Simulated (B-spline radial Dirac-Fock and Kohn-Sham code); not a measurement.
## How the levels of lawrencium move as electrons are removed

These are calculated numbers from a B-spline atomic structure program; the model is Dirac-Fock energy differences between relaxed states, corrected for Breit and QED terms. Each ion is free and in its tabulated ground configuration. Correlation energy is missing from these numbers.

Reference: Lr²⁰⁺, [Xe] 4f14 5d10 5f3 6s2, with M2 (3p1/2) 7967.4 eV, N1 (4s) 2663.2 eV, N2 (4p1/2) 2450.5 eV, N6 (4f5/2) 1155.9 eV, O1 (5s) 977.3 eV, Kα1 (K-L3) 130597.5 eV, Kβ1 (K-M3) 147084.2 eV, Lℓ (L3-M1) 14421.4 eV. Shifts from it, in eV (a dash: the subshell is empty, belongs to an open shell averaged over j, or its hole state is left out as unreliable):

| ion | configuration | M2 (3p1/2) | N1 (4s) | N2 (4p1/2) | N6 (4f5/2) | O1 (5s) | Kα1 | Kβ1 | Lℓ |
| --- | --- | --- | --- | --- | --- | --- | --- | --- | --- |
| Lr²¹⁺ | [Xe] 4f14 5d10 5f2 6s2 | +37.6 | +36.4 | +36.4 | +36.0 | +33.3 | -0.69 | -0.96 | -0.40 |
| Lr²²⁺ | [Xe] 4f14 5d10 5f1 6s2 | +76.1 | +73.6 | +73.6 | +72.9 | +67.2 | -1.40 | -1.94 | -0.81 |
| Lr²³⁺ | [Xe] 4f14 5d10 5f1 6s1 | +107.2 | +103.2 | +103.7 | +103.0 | – | -0.51 | -0.26 | +0.25 |
| Lr²⁴⁺ | [Xe] 4f14 5d10 5f1 | +138.7 | +133.7 | +134.3 | +133.5 | +123.2 | +0.95 | +2.02 | +1.09 |
| Lr²⁵⁺ | [Xe] 4f14 5d10 | +179.4 | +172.8 | +173.4 | +172.2 | +158.5 | +0.26 | +1.14 | +0.75 |
| Lr²⁶⁺ | [Xe] 4f14 5d9 | +224.0 | +215.1 | +215.7 | +214.2 | +195.5 | +0.39 | +3.11 | +2.36 |
| Lr²⁷⁺ | [Xe] 4f14 5d8 | +269.3 | +257.9 | +258.5 | +256.7 | +232.8 | +0.54 | +5.19 | +4.06 |

Over this range M2 (3p1/2) moves by +269.3 eV and Kα1 by +0.5 eV: a line is a difference of two levels that shift in the same direction.
